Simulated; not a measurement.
## Reading a saddle point

A first-order saddle point of C6H15B, singlet, PBE0-D4/def2-TZVP, with one imaginary mode of 489i cm⁻¹:

```
22
angstrom
B -0.1383 -0.0483 -0.7453
C 1.1121 0.8940 0.2712
C 0.7396 -0.6611 -1.9365
C -1.1682 1.1397 -1.0476
C -0.8411 -1.2428 0.1434
C 0.1853 -0.7406 1.0086
C -0.1895 -0.1345 2.3247
H 0.6475 1.6730 0.8705
H 2.0191 0.5400 0.7601
H 1.4348 1.3362 -0.6729
H 0.0972 -1.1998 -2.6412
H 1.4971 -1.3752 -1.5918
H 1.2674 0.1132 -2.5063
H -0.6797 1.9983 -1.5234
H -1.6814 1.5140 -0.1547
H -1.9456 0.7837 -1.7321
H -0.6846 -2.2267 -0.2837
H -1.8645 -1.0361 0.4406
H 1.1013 -1.3208 1.0164
H -1.0273 0.5564 2.2114
H 0.6377 0.3854 2.8100
H -0.5190 -0.9481 2.9786
```

Basis: def2-TZVPP and def2-QZVPP; cores frozen in the correlated methods. Extrapolation: Hartree–Fock as exp(−7.88 √X), correlation as X^−2.97.

**Question.** Which contacts change along the imaginary mode, and what lies on either side? (A judgement: the text doesn't fix the answer.)

**Answer.** Computed: The step is C₃H₉B ([CH3][B]([CH3])[CH3]) + C₃H₆ (C=CC) → C₆H₁₅B ([CH3][B]([CH3])[CH2][CH]([CH3])[CH3]), with the molecules in contact on both sides. Shortening one way: B1–C5, C2–C6; lengthening the same way: B1–C2.
```json
{"pair": "B1–C5", "one side (Å)": "3.12", "saddle (Å)": "1.65", "other side (Å)": "1.57"}
{"pair": "C2–C6", "one side (Å)": "3.46", "saddle (Å)": "2.02", "other side (Å)": "1.52"}
{"pair": "B1–C2", "one side (Å)": "1.57", "saddle (Å)": "1.87", "other side (Å)": "3.23"}
```

**Question.** Which side is lower, and how far does the saddle lie above each? (To be estimated.)

**Answer.** Computed: The side with B1–C5, C2–C6 short is lower by 0.856 eV; the saddle lies 2.001 eV above it and 1.146 eV above the other (CCSD(T) at an estimated basis limit (MP2 extrapolated from triple and quadruple zeta, plus CCSD(T) − MP2 in triple zeta); electronic energies).

T1 diagnostic: at most 0.011.

Labels in which every atom is bracketed show which atoms are joined, not bond orders.

For scale, one of the runs: CCSD(T)/def2-TZVPP, 427 basis functions, launched by `dft run in.yaml --threads 4 --pin off --events-out ev --progress --plain --max-ram 66560MiB --backend cuda --devices 0, --max-vram 37GiB`. The run took 37 s on 4 CPU threads of an AMD EPYC 7R13 and a share of one NVIDIA H100 (shared host), with 0.89 GiB of host memory at its peak.
